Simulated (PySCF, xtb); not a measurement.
In(Cl)(OH)(OMe) (CH₄ClInO₂), SMILES C[O][In]([OH])[Cl].

GFN2-xTB in xtb at its own geometry gives an orbital gap of 2.55 eV and a dipole moment of 0.96 D.

Coordinates come from a PBE0-D3(BJ)/def2-SVP optimisation. The structure was generated by enumeration; whether it is a known compound was not checked. The def2 effective core potentials stand for the cores of In; spin–orbit coupling is left out. One conformer was computed; it need not be the lowest.

What does PySCF with PBE0/def2-TZVP give? (An estimate is asked for; the answer gives what the named calculation found.)

gap 5.67 eV (levels -8.03 and -2.36 eV), dipole 1.38 D.
